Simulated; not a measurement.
# Molecular dynamics of CH₁₁FN₂Si

Input file:

```yaml
crystal:
  periodic: [false, false, false]
  atoms:
    - { symbol: Si, position_ang: [-0.4953, 0.6608, -1.0487] }
    - { symbol: C, position_ang: [0.8231, -1.0598, -0.9053] }
    - { symbol: H, position_ang: [-1.3885, -0.0857, -1.9804] }
    - { symbol: H, position_ang: [0.1033, 1.6814, -1.8963] }
    - { symbol: "N", position_ang: [-1.6566, 0.8585, 0.2143] }
    - { symbol: H, position_ang: [0.7297, 0.773, 1.2137] }
    - { symbol: F, position_ang: [0.7242, 1.535, 0.2792] }
    - { symbol: H, position_ang: [0.4982, -0.8004, 0.4328] }
    - { symbol: "N", position_ang: [0.571, -0.4502, 1.7211] }
    - { symbol: H, position_ang: [0.8833, -1.0315, -1.9953] }
    - { symbol: H, position_ang: [1.8677, -0.9654, -0.6053] }
    - { symbol: H, position_ang: [0.4494, -2.069, -0.718] }
    - { symbol: H, position_ang: [-1.5442, 1.6157, 0.8677] }
    - { symbol: H, position_ang: [-2.6252, 0.7416, -0.024] }
    - { symbol: H, position_ang: [1.3541, -0.8342, 2.2238] }
    - { symbol: H, position_ang: [-0.2942, -0.5698, 2.2208] }
magnetization:
  spin_polarized: true
basis:
  gaussian: { orbitals: STO-3G }
hamiltonian:
  xc: hf
md:
  timestep: 0.5
  n_steps: 150
  ensemble: nve
  temperature: 1000.0
  initial_velocities: maxwell_boltzmann
  seed: 430871
```

Command:

```bash
$ dft run input.yaml --threads 1 --pin off --max-ram 2048MiB --backend cpu --events-out ev --progress --plain --runs-dir out
```

It starts from a rough guess of a transition structure, not a stationary point.

Output, in part (one step line in 3, the closing report, with atoms numbered from 0):

```
md step     0: t =     0.00 fs  T =  1000.0 K  F+E_penalty+E_count = -14550.55074394 eV  E_kin = 1.809640 eV  conserved = -14548.74110395 eV  (35 SCF iters)
md step     3: t =     1.50 fs  T =   870.0 K  F+E_penalty+E_count = -14550.31317096 eV  E_kin = 1.574349 eV  conserved = -14548.73882182 eV  (26 SCF iters)
md step     6: t =     3.00 fs  T =  1222.4 K  F+E_penalty+E_count = -14550.95228661 eV  E_kin = 2.212133 eV  conserved = -14548.74015340 eV  (27 SCF iters)
md step     9: t =     4.50 fs  T =  1673.9 K  F+E_penalty+E_count = -14551.82173903 eV  E_kin = 3.029167 eV  conserved = -14548.79257165 eV  (25 SCF iters)
md step    12: t =     6.00 fs  T =   922.9 K  F+E_penalty+E_count = -14550.38182643 eV  E_kin = 1.670086 eV  conserved = -14548.71174082 eV  (26 SCF iters)
md step    15: t =     7.50 fs  T =  1862.8 K  F+E_penalty+E_count = -14552.15273918 eV  E_kin = 3.371044 eV  conserved = -14548.78169480 eV  (25 SCF iters)
md step    18: t =     9.00 fs  T =  1653.8 K  F+E_penalty+E_count = -14551.74070133 eV  E_kin = 2.992722 eV  conserved = -14548.74797975 eV  (26 SCF iters)
md step    21: t =    10.50 fs  T =  1469.2 K  F+E_penalty+E_count = -14551.39831638 eV  E_kin = 2.658794 eV  conserved = -14548.73952206 eV  (27 SCF iters)
md step    24: t =    12.00 fs  T =  1982.1 K  F+E_penalty+E_count = -14552.34225889 eV  E_kin = 3.586807 eV  conserved = -14548.75545204 eV  (26 SCF iters)
md step    27: t =    13.50 fs  T =  2262.3 K  F+E_penalty+E_count = -14552.84542408 eV  E_kin = 4.093922 eV  conserved = -14548.75150178 eV  (25 SCF iters)
md step    30: t =    15.00 fs  T =  2286.4 K  F+E_penalty+E_count = -14552.91160150 eV  E_kin = 4.137477 eV  conserved = -14548.77412493 eV  (23 SCF iters)
md step    33: t =    16.50 fs  T =  2197.2 K  F+E_penalty+E_count = -14552.73923974 eV  E_kin = 3.976072 eV  conserved = -14548.76316738 eV  (25 SCF iters)
md step    36: t =    18.00 fs  T =  1996.2 K  F+E_penalty+E_count = -14552.36506552 eV  E_kin = 3.612350 eV  conserved = -14548.75271528 eV  (27 SCF iters)
md step    39: t =    19.50 fs  T =  1675.8 K  F+E_penalty+E_count = -14551.77171300 eV  E_kin = 3.032583 eV  conserved = -14548.73913012 eV  (27 SCF iters)
md step    42: t =    21.00 fs  T =  2050.9 K  F+E_penalty+E_count = -14552.47364993 eV  E_kin = 3.711304 eV  conserved = -14548.76234604 eV  (27 SCF iters)
md step    45: t =    22.50 fs  T =  2010.4 K  F+E_penalty+E_count = -14552.39095597 eV  E_kin = 3.638179 eV  conserved = -14548.75277686 eV  (24 SCF iters)
md step    48: t =    24.00 fs  T =  2276.6 K  F+E_penalty+E_count = -14552.89250889 eV  E_kin = 4.119803 eV  conserved = -14548.77270562 eV  (24 SCF iters)
md step    51: t =    25.50 fs  T =  2195.2 K  F+E_penalty+E_count = -14552.72008154 eV  E_kin = 3.972503 eV  conserved = -14548.74757883 eV  (25 SCF iters)
md step    54: t =    27.00 fs  T =  2006.5 K  F+E_penalty+E_count = -14552.38286827 eV  E_kin = 3.631005 eV  conserved = -14548.75186333 eV  (26 SCF iters)
md step    57: t =    28.50 fs  T =  1999.3 K  F+E_penalty+E_count = -14552.36371625 eV  E_kin = 3.617956 eV  conserved = -14548.74576009 eV  (27 SCF iters)
md step    60: t =    30.00 fs  T =  2253.4 K  F+E_penalty+E_count = -14552.83636258 eV  E_kin = 4.077879 eV  conserved = -14548.75848347 eV  (50 SCF iters)
md step    63: t =    31.50 fs  T =  2360.4 K  F+E_penalty+E_count = -14553.02645278 eV  E_kin = 4.271520 eV  conserved = -14548.75493263 eV  (25 SCF iters)
md step    66: t =    33.00 fs  T =  2345.3 K  F+E_penalty+E_count = -14553.00923606 eV  E_kin = 4.244174 eV  conserved = -14548.76506217 eV  (25 SCF iters)
md step    69: t =    34.50 fs  T =  2205.1 K  F+E_penalty+E_count = -14552.75458342 eV  E_kin = 3.990380 eV  conserved = -14548.76420304 eV  (27 SCF iters)
md step    72: t =    36.00 fs  T =  1949.3 K  F+E_penalty+E_count = -14552.27349830 eV  E_kin = 3.527604 eV  conserved = -14548.74589382 eV  (28 SCF iters)
md step    75: t =    37.50 fs  T =  1922.8 K  F+E_penalty+E_count = -14552.23194109 eV  E_kin = 3.479610 eV  conserved = -14548.75233087 eV  (27 SCF iters)
md step    78: t =    39.00 fs  T =  1903.5 K  F+E_penalty+E_count = -14552.19049641 eV  E_kin = 3.444700 eV  conserved = -14548.74579636 eV  (26 SCF iters)
md step    81: t =    40.50 fs  T =  2435.4 K  F+E_penalty+E_count = -14553.19540499 eV  E_kin = 4.407139 eV  conserved = -14548.78826634 eV  (25 SCF iters)
md step    84: t =    42.00 fs  T =  1937.9 K  F+E_penalty+E_count = -14552.24168972 eV  E_kin = 3.506934 eV  conserved = -14548.73475531 eV  (27 SCF iters)
md step    87: t =    43.50 fs  T =  2114.6 K  F+E_penalty+E_count = -14552.58853654 eV  E_kin = 3.826594 eV  conserved = -14548.76194212 eV  (28 SCF iters)
md step    90: t =    45.00 fs  T =  2347.0 K  F+E_penalty+E_count = -14553.00662126 eV  E_kin = 4.247315 eV  conserved = -14548.75930650 eV  (27 SCF iters)
md step    93: t =    46.50 fs  T =  1879.7 K  F+E_penalty+E_count = -14552.14901721 eV  E_kin = 3.401666 eV  conserved = -14548.74735079 eV  (28 SCF iters)
md step    96: t =    48.00 fs  T =  2262.9 K  F+E_penalty+E_count = -14552.85693319 eV  E_kin = 4.095041 eV  conserved = -14548.76189198 eV  (26 SCF iters)
md step    99: t =    49.50 fs  T =  2590.3 K  F+E_penalty+E_count = -14553.46633502 eV  E_kin = 4.687530 eV  conserved = -14548.77880462 eV  (27 SCF iters)
md step   102: t =    51.00 fs  T =  1664.9 K  F+E_penalty+E_count = -14551.72414191 eV  E_kin = 3.012875 eV  conserved = -14548.71126741 eV  (28 SCF iters)
md step   105: t =    52.50 fs  T =  2417.1 K  F+E_penalty+E_count = -14553.15794782 eV  E_kin = 4.374003 eV  conserved = -14548.78394433 eV  (26 SCF iters)
md step   108: t =    54.00 fs  T =  1811.6 K  F+E_penalty+E_count = -14552.03385319 eV  E_kin = 3.278312 eV  conserved = -14548.75554119 eV  (25 SCF iters)
md step   111: t =    55.50 fs  T =  1598.8 K  F+E_penalty+E_count = -14551.63557713 eV  E_kin = 2.893204 eV  conserved = -14548.74237309 eV  (26 SCF iters)
md step   114: t =    57.00 fs  T =  2365.9 K  F+E_penalty+E_count = -14553.05196411 eV  E_kin = 4.281504 eV  conserved = -14548.77046040 eV  (25 SCF iters)
md step   117: t =    58.50 fs  T =  1858.9 K  F+E_penalty+E_count = -14552.11217969 eV  E_kin = 3.363952 eV  conserved = -14548.74822728 eV  (28 SCF iters)
md step   120: t =    60.00 fs  T =  2246.2 K  F+E_penalty+E_count = -14552.83355282 eV  E_kin = 4.064739 eV  conserved = -14548.76881407 eV  (27 SCF iters)
md step   123: t =    61.50 fs  T =  2369.0 K  F+E_penalty+E_count = -14553.06006255 eV  E_kin = 4.287076 eV  conserved = -14548.77298682 eV  (24 SCF iters)
md step   126: t =    63.00 fs  T =  1775.8 K  F+E_penalty+E_count = -14551.94921330 eV  E_kin = 3.213641 eV  conserved = -14548.73557189 eV  (26 SCF iters)
md step   129: t =    64.50 fs  T =  2266.9 K  F+E_penalty+E_count = -14552.86249423 eV  E_kin = 4.102230 eV  conserved = -14548.76026469 eV  (25 SCF iters)
md step   132: t =    66.00 fs  T =  2180.8 K  F+E_penalty+E_count = -14552.70349139 eV  E_kin = 3.946435 eV  conserved = -14548.75705653 eV  (47 SCF iters)
md step   135: t =    67.50 fs  T =  2105.8 K  F+E_penalty+E_count = -14552.54175842 eV  E_kin = 3.810780 eV  conserved = -14548.73097843 eV  (28 SCF iters)
md step   138: t =    69.00 fs  T =  2620.2 K  F+E_penalty+E_count = -14553.53636337 eV  E_kin = 4.741683 eV  conserved = -14548.79468078 eV  (25 SCF iters)
md step   141: t =    70.50 fs  T =  1841.0 K  F+E_penalty+E_count = -14552.05751121 eV  E_kin = 3.331559 eV  conserved = -14548.72595185 eV  (26 SCF iters)
md step   144: t =    72.00 fs  T =  2064.4 K  F+E_penalty+E_count = -14552.49779424 eV  E_kin = 3.735782 eV  conserved = -14548.76201231 eV  (28 SCF iters)
md step   147: t =    73.50 fs  T =  1928.4 K  F+E_penalty+E_count = -14552.22889817 eV  E_kin = 3.489721 eV  conserved = -14548.73917698 eV  (29 SCF iters)
md step   150: t =    75.00 fs  T =  2342.9 K  F+E_penalty+E_count = -14552.99796125 eV  E_kin = 4.239787 eV  conserved = -14548.75817402 eV  (46 SCF iters)
Total energy: -14552.99796125 eV, -534.8128106995 hartree
Atom 0 at    -0.948334     0.497781    -1.612433 Å, force     1.996083    -0.438279     2.687552 eV/Å
Atom 1 at     0.634873    -0.480013    -1.934561 Å, force     0.054666     0.857826    -2.948123 eV/Å
Atom 2 at    -1.922209    -0.070234    -2.428140 Å, force    -1.068506    -0.378347    -0.197742 eV/Å
Atom 3 at    -0.703524     1.843223    -2.020612 Å, force    -0.049863    -0.145502    -0.019451 eV/Å
Atom 4 at    -1.311354     0.537493     0.095244 Å, force    -0.645251     0.043302    -2.060169 eV/Å
Atom 5 at     1.611494     1.183904     1.569938 Å, force    -1.262208     2.275961    -6.055396 eV/Å
Atom 6 at     1.411116     1.575781     0.569336 Å, force     1.273010    -2.307083     6.147560 eV/Å
Atom 7 at    -0.208071     0.048774     4.084916 Å, force     3.037573    -1.205491    -3.432605 eV/Å
Atom 8 at     0.435866    -0.467268     3.267702 Å, force    -4.077281     2.756883     3.972598 eV/Å
Atom 9 at     0.545244    -0.664900    -3.001851 Å, force     0.375081     1.220340    -0.603039 eV/Å
Atom 10 at     1.526127     0.149300    -1.798517 Å, force    -0.563147    -0.768374     0.148736 eV/Å
Atom 11 at     0.854708    -1.506986    -1.742166 Å, force    -0.352436    -0.416468     2.448049 eV/Å
Atom 12 at    -1.008078     1.234221     0.723615 Å, force     0.895994     1.552125     0.369945 eV/Å
Atom 13 at    -1.722590    -0.175257     0.642490 Å, force    -0.723130    -1.571494     0.122707 eV/Å
Atom 14 at    -0.351561    -0.661211     2.626109 Å, force    -0.005550     0.245196    -1.027025 eV/Å
Atom 15 at     0.410980    -1.362428     3.749527 Å, force     1.114966    -1.720594     0.446405 eV/Å
Dipole moment:    -0.357295    -0.263116     0.390833 e Å
```

The run went to its last step. The conserved energy stayed within 3.3 meV per atom of its start (net change -1.1 meV per atom), so there is no drift, though single steps change it by up to 56 meV in the whole system, a sign of fast motions only just resolved. The system heated up, since it started high on the potential surface and ran downhill. A run of 0.075 ps of so small a system gives no equilibrium averages. The orbitals stay closed-shell, which can raise the energy where a bond breaks towards radicals; this wasn't checked here. Limits of this set-up: minimal basis.

The step under study would form Si1–F7, H6–N9, C2–H8 and break Si1–C2, H6–F7, H8–N9. These pairs go: Si1–F7 2.00 → 3.39 Å, H6–N9 1.33 → 2.64 Å, C2–H8 1.40 → 6.10 Å, Si1–C2 2.17 → 1.89 Å, H6–F7 1.21 → 1.09 Å, H8–N9 1.34 → 1.16 Å. In the last frame they stand as before the step (other bonds may differ from the relaxed reactants and products). These pairs come and go: their bonding changes 21 times, last at 75 of 75 fs, so the outcome isn't settled. It ends as CH7NSi + FH + H3N. Pairs count as bonded within 1.25 times the sum of covalent radii (0.12 Å more for H–H).

Last frame:

```xyz
16
Properties=species:S:1:pos:R:3
Si -0.948 0.498 -1.612
C 0.635 -0.480 -1.935
H -1.922 -0.070 -2.428
H -0.704 1.843 -2.021
N -1.311 0.537 0.095
H 1.611 1.184 1.570
F 1.411 1.576 0.569
H -0.208 0.049 4.085
N 0.436 -0.467 3.268
H 0.545 -0.665 -3.002
H 1.526 0.149 -1.798
H 0.855 -1.507 -1.742
H -1.008 1.234 0.724
H -1.723 -0.175 0.642
H -0.352 -0.661 2.626
H 0.411 -1.362 3.749
```

Time of the run: 2.4 min on 1 thread of Arm Neoverse V2 (shared host), peak memory 0.11 GiB.
